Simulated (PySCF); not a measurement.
I2Sn, charge -1, doublet, geometry from GFN2-xTB (such geometries of metal compounds can be far from the true shape) (a state made from the parent by changing its charge; the spin is typed, not shown lowest) (core potentials on I, Sn).

The PySCF input:
```python
from pyscf import gto, scf, dft, solvent

mol = gto.M(
    atom='''
Sn    0.034956    0.016413    1.211152
I     1.128029   -1.930600   -0.578273
I    -1.161007    1.915116   -0.564324
''',
    basis='def2-svp',
    ecp={'I': 'def2-svp', 'Sn': 'def2-svp'},
    charge=-1,
    spin=1,
    verbose=3,
)

mf = dft.UKS(mol)
mf.xc = 'pbe0'
mf = mf.PCM()
mf.with_solvent.method = 'IEF-PCM'
mf.with_solvent.eps = 19.264
mf.with_solvent.vdw_scale = 1.0
mf.kernel()
mf.analyze()
```

Question: What does this run give for the nuclear repulsion energy, total energy, HOMO energy, number of basis functions, <S^2>?

Answer: 
| Item | Value |
|---|---|
| nuclear repulsion energy | 277.3293 Eh |
| total energy | -809.9778 Eh |
| HOMO energy | -3.87 eV |
| number of basis functions | 78 |
| <S^2> | 0.754 |

These values belong to the state on which the SCF converged, which isn't shown to be the lowest.
